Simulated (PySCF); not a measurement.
Successive ionisation energies of curium

Calculated with PySCF 2.14, two-component X2C-1e (Gaussian nucleus, no Breit or QED terms), each ion in its own even-tempered basis; GMP2 freezes the deep shells of the larger ions and drops the highest virtual spinors; eV.

```tsv
ion	configuration	GHF (screened spin-orbit)	GMP2 (screened spin-orbit)	NIST	kind
Cm⁵⁰⁺	[Kr] 4d10	2975.8	2976.2	2976 ± 4	theoretical
Cm⁵¹⁺	[Kr] 4d9	3048.6	3049.1	3050 ± 4	theoretical
Cm⁵²⁺	[Kr] 4d8	3124.4	3124.7	3125 ± 4	theoretical
Cm⁵³⁺	[Kr] 4d7	3206.9	3206.8	3207 ± 5	theoretical
Cm⁵⁴⁺	[Kr] 4d6	3283.7	3283.4	3284 ± 5	theoretical
Cm⁵⁵⁺	[Kr] 4d5	3359.9	3359.6	3360 ± 5	theoretical
Cm⁵⁶⁺	[Kr] 4d4	3516.3	3516.7	3515 ± 5	theoretical
Cm⁵⁷⁺	[Kr] 4d3	3594.2	3594.7	3593 ± 6	theoretical
Cm⁵⁸⁺	[Kr] 4d2	3679.1	3679.1	3679 ± 6	theoretical
Cm⁵⁹⁺	[Kr] 4d1	3757.7	3757.6	3758 ± 7	theoretical
Cm⁶⁰⁺	[Kr]	4070.9	4072.4	4078 ± 10	theoretical
Cm⁶¹⁺	[Ar] 3d10 4s2 4p5	4145.6	4147.0	4156 ± 12	theoretical
```
